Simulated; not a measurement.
Values are calculated unless marked as measured or tabulated.
Mg I, configuration [Ne] 3s2.

Level of theory: scalar-relativistic Kohn-Sham, PW91, spin-polarised, spherical densities, point nucleus (a radial shooting solver on a logarithmic mesh with Libxc functionals).

Energy parts (hartree):
total: -200.38481
kinetic: 200.60747
electron-nucleus: -480.52928
Hartree: 95.98435
exchange-correlation: -16.44736

Orbitals (lengths in bohr, moments of r in powers of bohr; r(90%) holds 90 % of the orbital's charge):
orbital  occ.  eigenvalue (hartree)  r(90%)    <r^2>     <r^4>
1s          2             -46.31568   0.234  0.02300  0.001375
2s          2              -2.93648    1.11   0.5858    0.6588
2p          6              -1.71813    1.18   0.6105    0.8924
3s          2              -0.17410    4.87    11.66     243.4
3p          0              -0.05032    7.44    25.75      1284

The highest occupied level is 3s at -4.738 eV. For comparison, the ionisation energy in NIST's Atomic Spectra Database is 7.646 eV (measured). In exact Kohn-Sham theory the highest level is minus the ionisation energy, but local and semilocal functionals leave it too shallow, through self-interaction and a potential that decays too fast; potentials with the right tail come closer. Summed over all electrons, <r^2> = 28.19 bohr^2, which gives a Langevin (diamagnetic) susceptibility term of -22.3 x 10^-6 cm^3/mol. The density falls to 0.001 e/bohr^3 at r = 4.51 bohr.

Cost: the run behind this took 0.19 s (wall time) on one thread (processor not recorded).
